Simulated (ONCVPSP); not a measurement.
## S (Z = 16): ONCV pseudisation with PBE, scalar-relativistic reference atom.

ONCVPSP 4.0.1 was run on this input:

```
# ATOM AND REFERENCE CONFIGURATION
# atsym  z   nc   nv     iexc    psfile
  S 16.00    3    2        4      upf
#
#   n    l    f
    1    0    2.00
    2    0    2.00
    2    1    6.00
    3    0    1.50
    3    1    4.50
#
# PSEUDOPOTENTIAL AND OPTIMIZATION
# lmax
    2
#
#   l,   rc,      ep,       ncon, nbas, qcut
    0    1.40    0.00    4    8    5.90
    1    1.50    0.00    5    9    6.70
    2    1.50    0.15    3    8    6.20
#
# LOCAL POTENTIAL
# lloc, lpopt,  rc(5),   dvloc0
    4    2    1.20    2.00
#
# VANDERBILT-KLEINMAN-BYLANDER PROJECTORs
# l, nproj, debl
    0    2    0.40
    1    2    1.10
    2    2    2.10
#
# MODEL CORE CHARGE
# icmod, fcfact, rcfact
    0    0.00    0.00
#
# LOG DERIVATIVE ANALYSIS
# epsh1, epsh2, depsh
   -2.00    5.00    0.02
#
# OUTPUT GRID
# rlmax, drl
    6.00    0.01
#
# TEST CONFIGURATIONS
# ncnf
    4
# nvcnf
#   n    l    f
    2
    3    0    2.00
    3    1    4.00
#
    2
    3    0    2.00
    3    1    3.00
#
    2
    3    0    2.00
    3    1    2.00
#
    2
    3    0    0.00
    3    1    6.00
#
```

Command:

```bash
oncvpsp.x < S.dat > S.out
```

Output (shortened: citation, most of the input echo, consistency checks and plot data are left out):

```
ONCVPSP  (Optimized Norm-Conservinng Vanderbilt PSeudopotential)
scalar-relativistic version 4.0.1

#   n    l    f        energy (Ha)
    1    0    2.00    -8.8444004E+01
    2    0    2.00    -7.8070029E+00
    2    1    6.00    -5.7780889E+00
    3    0    1.50    -6.4683026E-01
    3    1    4.50    -2.6788439E-01

Reference configufation results
  iterations    25
  all-electron total energy (Ha)   -3.98857010D+02

Begin loop to  construct optimized pseudo wave functions
and semi-local pseudopoentials for all angular momenta

WARNING wellstate: negative energy specified for n= 4 l=  0
WARNING scattering state with energy  0.25000000
WARNING will be used for the first projector

   Wellstate for l =  0  n =  4
     eigenvalue =   0.2500
     asymptotic potential =   0.7500
     half-point radius =  5.1871

Calculating optimized projector #   1

 for l=   0

    Fraction of norm inside rc  0.363530
    Optimizing pswf for qcut=   5.90 a_B^-1,  ecut=  17.41 Ha
    Residual kinetic energy error=  5.72D-05 Ha

    Energy error per electron        Cutoff
         Ha          eV             Ha
         0.01000     0.27211        9.73
         0.00100     0.02721       13.52
         0.00010     0.00272       16.67
         0.00001     0.00027       30.86

Calculating optimized projector #   2

 for l=   0

    Fraction of norm inside rc  0.083577
    Optimizing pswf for qcut=   5.90 a_B^-1,  ecut=  17.41 Ha
    Residual kinetic energy error=  6.44D-05 Ha

    Energy error per electron        Cutoff
         Ha          eV             Ha
         0.01000     0.27211        7.87
         0.00100     0.02721       12.03
         0.00010     0.00272       16.11
         0.00001     0.00027       99.60

   Wellstate for l =  1  n =  4
     eigenvalue =   0.8321
     asymptotic potential =   1.3321
     half-point radius =  3.6201

Calculating optimized projector #   1

 for l=   1

    Fraction of norm inside rc  0.289710
    Optimizing pswf for qcut=   6.70 a_B^-1,  ecut=  22.43 Ha
    Residual kinetic energy error=  8.92D-06 Ha

    Energy error per electron        Cutoff
         Ha          eV             Ha
         0.01000     0.27211        4.08
         0.00100     0.02721        8.79
         0.00010     0.00272       15.68
         0.00001     0.00027       21.02

Calculating optimized projector #   2

 for l=   1

    Fraction of norm inside rc  0.164894
    Optimizing pswf for qcut=   6.70 a_B^-1,  ecut=  22.43 Ha
    Residual kinetic energy error=  6.12D-04 Ha

    Energy error per electron        Cutoff
         Ha          eV             Ha
         0.01000     0.27211        4.62
         0.00100     0.02721       10.66
         0.00010     0.00272      114.09
         0.00001     0.00027      146.19

   Wellstate for l =  2  n =  3
     eigenvalue =   0.1500
     asymptotic potential =   0.6500
     half-point radius =  8.6300

   Wellstate for l =  2  n =  4
     eigenvalue =   2.2500
     asymptotic potential =   2.7500
     half-point radius =  2.5785

Calculating optimized projector #   1

 for l=   2

    Fraction of norm inside rc  0.058213
    Optimizing pswf for qcut=   6.19 a_B^-1,  ecut=  19.19 Ha
    Residual kinetic energy error=  1.48D-04 Ha

    Energy error per electron        Cutoff
         Ha          eV             Ha
         0.01000     0.27211        8.75
         0.00100     0.02721       14.79
         0.00010     0.00272       20.81
         0.00001     0.00027      108.80

Calculating optimized projector #   2

 for l=   2

    Fraction of norm inside rc  0.294300
    Optimizing pswf for qcut=   6.19 a_B^-1,  ecut=  19.19 Ha
    Residual kinetic energy error=  1.26D-02 Ha

    Energy error per electron        Cutoff
         Ha          eV             Ha
         0.01000     0.27211       19.73
         0.00100     0.02721       37.69
         0.00010     0.00272      117.49
         0.00001     0.00027      143.80

Construct Vanderbilt / Kleinmman-Bylander projectors

B matrix Hermiticity error, ll=   0
   1   2    3.9456E-05

  Orthonormal projector coefficients  4.8345E+00  1.4876E+00

B matrix Hermiticity error, ll=   1
   1   2    5.4617E-05

  Orthonormal projector coefficients  1.3551E+01  5.1596E-01

B matrix Hermiticity error, ll=   2
   1   2    4.9964E-05

  Orthonormal projector coefficients -5.6174E+00 -1.9241E+00

Pseudoatom total energy   -9.885258

Diagnostic tests using Vanderbilt-Kleinman-Bylander pseudopotentials
  1 or more projectors used as specified by nproj input data

   l    rcore       rmatch      e in        delta e   norm test  slope test

   0   1.4055085   1.4481828  -0.6468303  -0.0000053   1.0000410   1.0001377
   0   1.4055085   1.4481828   0.2500000   0.0000042   1.0001351   1.0001351

   1   1.5011057   1.5466825  -0.2678844   0.0000002   1.0000317   0.9999686
   1   1.5011057   1.5466825   0.8321156   0.0000063   1.0001276   1.0001276

   2   1.5011057   1.5466825   0.1500000  -0.0003114   0.9999854   0.9999854
   2   1.5011057   1.5466825   2.2500000   0.0000011   1.0001182   1.0001182

 Testing for bound ghosts
   n   l    E NL Schr. Eq   E Basis Diag.   E Cutoff

   1   0       -0.646836       -0.638862    131.92

   2   1       -0.267884       -0.248407    174.54

 Testing for highly-localized positive-energy ghosts
       l    <radius>/rc     E Basis Diag.   E Cutoff

Test configuration 0

   n   l     f        eae           eps        diff
   1   0  2.0000  -88.44400382
   2   0  2.0000   -7.80700291
   2   1  6.0000   -5.77808891
   3   0  1.5000   -0.64683026   -0.64683555   -5.29D-06
   3   1  4.5000   -0.26788439   -0.26788414    2.47D-07

    Total energies and differences
      AE_ref= -3.98857010D+02  AE_tst= -3.98857010D+02  dif=  0.00D+00
      PS_ref= -9.88525809D+00  PS_tst= -9.88525809D+00  dif= -1.42D-14
      PSP excitation error=  1.42D-14

Test configuration 1

   n   l     f        eae           eps        diff
   1   0  2.0000  -88.41652986
   2   0  2.0000   -7.78014389
   2   1  6.0000   -5.75147815
   3   0  2.0000   -0.63416348   -0.63422016   -5.67D-05
   3   1  4.0000   -0.25756665   -0.25758240   -1.58D-05

    Total energies and differences
      AE_ref= -3.98857010D+02  AE_tst= -3.99045897D+02  dif= -1.89D-01
      PS_ref= -9.88525809D+00  PS_tst= -1.00741610D+01  dif= -1.89D-01
      PSP excitation error=  1.65D-05

Test configuration 2

   n   l     f        eae           eps        diff
   1   0  2.0000  -88.85691563
   2   0  2.0000   -8.21160838
   2   1  6.0000   -6.18387562
   3   0  2.0000   -1.01539259   -1.01536594    2.67D-05
   3   1  3.0000   -0.61723853   -0.61721994    1.86D-05

    Total energies and differences
      AE_ref= -3.98857010D+02  AE_tst= -3.98613400D+02  dif=  2.44D-01
      PS_ref= -9.88525809D+00  PS_tst= -9.64161857D+00  dif=  2.44D-01
      PSP excitation error= -2.89D-05

Test configuration 3

   n   l     f        eae           eps        diff
   1   0  2.0000  -89.38912480
   2   0  2.0000   -8.72563029
   2   1  6.0000   -6.69971000
   3   0  2.0000   -1.44776377   -1.44722166    5.42D-04
   3   1  2.0000   -1.02822291   -1.02777531    4.48D-04

    Total energies and differences
      AE_ref= -3.98857010D+02  AE_tst= -3.97794495D+02  dif=  1.06D+00
      PS_ref= -9.88525809D+00  PS_tst= -8.82284192D+00  dif=  1.06D+00
      PSP excitation error=  9.90D-05

Test configuration 4

   n   l     f        eae           eps        diff
   1   0  2.0000  -88.52172130
   2   0  2.0000   -7.88343995
   2   1  6.0000   -5.85369650
   3   1  6.0000   -0.29678468   -0.29671715    6.75D-05

    Total energies and differences
      AE_ref= -3.98857010D+02  AE_tst= -3.98283720D+02  dif=  5.73D-01
      PS_ref= -9.88525809D+00  PS_tst= -9.31203921D+00  dif=  5.73D-01
      PSP excitation error=  7.11D-05
```

The run took about 3.8 s on one core of a shared server CPU.
